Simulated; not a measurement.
Consider the substitution at a C–B bond: `CB/C=C/O` + `O[Si](O)(O)O` → `CO[Si](O)(O)O` + `B/C=C/O`.

Isolated molecules relaxed with PBE0-D4/def2-TZVP; ΔE leaves out vibrations. CCSD(T)/CBS adds triple-zeta CCSD(T) − MP2 to the extrapolated MP2 energy (def2 sets, frozen cores). This one scheme is used for every species. Double bonds are as drawn, so ΔE can hold a change between cis and trans. Functionals use def2-TZVPP. Each species was taken in one conformer, which may not be the lowest.

Question: Is it downhill or uphill in electronic energy at CCSD(T)/CBS, and by how much? (Best estimate.)

Answer: the program gave: Uphill: ΔE = +100.1 kJ/mol.

Question: What do these levels give: PBE-D4, r2SCAN-D4, PBE0-D4, HF/def2-QZVPP, MP2/def2-QZVPP, SCS-MP2/def2-QZVPP? (Best estimate.)

Answer: Computed: PBE-D4 97.8, r2SCAN-D4 99.1, PBE0-D4 99.2, HF/def2-QZVPP 83.1, MP2/def2-QZVPP 103.8, SCS-MP2/def2-QZVPP 96.5 kJ/mol.

Largest T1 diagnostic among the species: 0.013.

In def2-TZVPP, CCSD(T) changes the Hartree–Fock value by +14.0 kJ/mol (the triples alone add +0.5 kJ/mol) and MP2 changes it by +18.9 kJ/mol.

Wall-clock times of runs on species here (9 to 12 atoms): PBE-D4/def2-TZVPP single point (4 runs), 1.4 to 4.8 s each; PBE0-D4/def2-TZVP vibrational analysis (3 runs), 72 s to 4.1 min each. They ran on 2 to 4 threads of various AMD EPYC, Arm Neoverse and Intel Xeon processors (where recorded). Some hosts were shared, so the times are rough. The program was a development build.
